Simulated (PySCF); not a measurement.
## Vertical ionisation from total energies

System: CHCl (SMILES [CH]Cl), singlet, geometry from GFN2-xTB. Level: B3LYP/pcseg-1 in PySCF. Sums are taken with unrounded values, so a last digit can differ.

Total energies at one geometry, open shells unrestricted:

| state | E (Eh) |
|---|---|
| charge +0, multiplicity 1 | -498.75458 |
| charge +1, multiplicity 2 | -498.40714 |
| charge +0, multiplicity 3 | -498.74494 |

The neutral's highest filled level lies at -6.37 eV.

Work out the vertical ionisation energy, the singlet-triplet gap and compare with the orbital energy.

IP = E(+1) - E(0) = 0.34744 Eh × 27.2114 eV/Eh = 9.45 eV. The triplet lies 0.00964 Eh = 0.26 eV above the singlet. The orbital estimate -ε(HOMO) = 6.37 eV lies 3.09 eV below this method's own energy difference; for the exact functional the two agree, and approximate functionals with little or no exact exchange put the level too high. All are values of this method in this basis, for the states on which the SCF converged; none is measured.
